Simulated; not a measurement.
Results of a calculation; reference values are marked as such.
Neutral darmstadtium, 110 electrons, occupied as [Rn] 5f14 6d9 7s1 (a chosen configuration; the ground configuration is not known). Level of theory: scalar-relativistic Kohn-Sham, r2SCAN, spin-unpolarised, spherical densities, finite nucleus; meta-GGA in the generalised Kohn-Sham scheme; Fermi nuclear charge, rms radius 6.05 fm (estimated from 0.836 A^(1/3) + 0.57 fm) (a radial shooting solver on a logarithmic mesh with Libxc functionals).

Local quantities along the radius. ELF = 1/(1 + alpha^2) is the electron localisation function; alpha = (tau - tau_W)/tau_unif compares the Pauli kinetic energy density with that of the uniform gas; -r V(r) is the screened charge that the Kohn-Sham potential presents (atomic units); 4 pi r^2 rho is in e/bohr; r v_xc is r times the local exchange-correlation potential (hartree bohr, multiplicative part alone). tau is taken from the large components.

| r (bohr) | ELF | alpha | -r V(r) | 4 pi r^2 rho | r v_xc |
|---|---|---|---|---|---|
| 0.0004582 | 1.000 | 0.01073 | 109.7 | 26.21 | -0.1640 |
| 0.000626 | 1.000 | 0.01292 | 109.5 | 37.28 | -0.1871 |
| 0.0008552 | 1.000 | 0.01607 | 109.3 | 52.00 | -0.2176 |
| 0.001168 | 1.000 | 0.02076 | 109.0 | 70.89 | -0.2557 |
| 0.001596 | 0.999 | 0.02817 | 108.7 | 93.86 | -0.3018 |
| 0.00218 | 0.998 | 0.04072 | 108.1 | 119.6 | -0.3558 |
| 0.002979 | 0.996 | 0.06385 | 107.5 | 145.0 | -0.4170 |
| 0.00407 | 0.988 | 0.1109 | 106.5 | 164.7 | -0.4849 |
| 0.00556 | 0.955 | 0.2172 | 105.4 | 172.2 | -0.5612 |
| 0.007595 | 0.817 | 0.4725 | 103.8 | 164.6 | -0.6194 |
| 0.01038 | 0.501 | 0.9981 | 101.7 | 149.2 | -0.5420 |
| 0.01429 | 0.334 | 1.413 | 99.14 | 146.9 | -0.6418 |
| 0.01952 | 0.496 | 1.007 | 95.94 | 176.2 | -0.7788 |
| 0.02667 | 0.727 | 0.6135 | 91.99 | 219.3 | -0.9871 |
| 0.03644 | 0.708 | 0.6420 | 87.05 | 224.1 | -1.077 |
| 0.04978 | 0.412 | 1.194 | 81.04 | 187.8 | -1.014 |
| 0.068 | 0.431 | 1.148 | 74.16 | 193.5 | -1.175 |
| 0.0929 | 0.691 | 0.6680 | 66.41 | 228.1 | -1.522 |
| 0.1269 | 0.491 | 1.018 | 57.57 | 181.3 | -1.399 |
| 0.1734 | 0.403 | 1.216 | 48.38 | 157.3 | -1.483 |
| 0.2369 | 0.704 | 0.6478 | 39.34 | 172.8 | -1.897 |
| 0.3236 | 0.427 | 1.158 | 30.41 | 98.76 | -1.485 |
| 0.4421 | 0.436 | 1.138 | 22.67 | 70.00 | -1.600 |
| 0.604 | 0.639 | 0.7511 | 15.79 | 65.47 | -1.827 |
| 0.8251 | 0.453 | 1.099 | 10.13 | 37.20 | -1.568 |
| 1.127 | 0.505 | 0.9910 | 6.241 | 20.95 | -1.488 |
| 1.54 | 0.524 | 0.9533 | 3.629 | 11.28 | -1.356 |
| 2.104 | 0.415 | 1.188 | 2.040 | 5.131 | -1.154 |
| 2.874 | 0.292 | 1.559 | 1.157 | 1.908 | -0.9024 |
| 3.927 | 0.114 | 2.782 | 0.5844 | 0.4744 | -0.5377 |
| 5.364 | 0.015 | 8.194 | 0.3341 | 0.06386 | -0.3294 |
| 7.329 | 0.000 | 44.93 | 0.1387 | 0.003830 | -0.1385 |

On this mesh the ELF has minima near r = 0.014, 0.058, 0.15, 0.38, 0.97 bohr, which separate the shells, and maxima near 0.031 (0.75), 0.093 (0.69), 0.24 (0.70), 0.60 (0.64), 1.3 (0.54).

Run time: the calculation behind this took 0.22 s of wall time on one thread (processor not recorded).
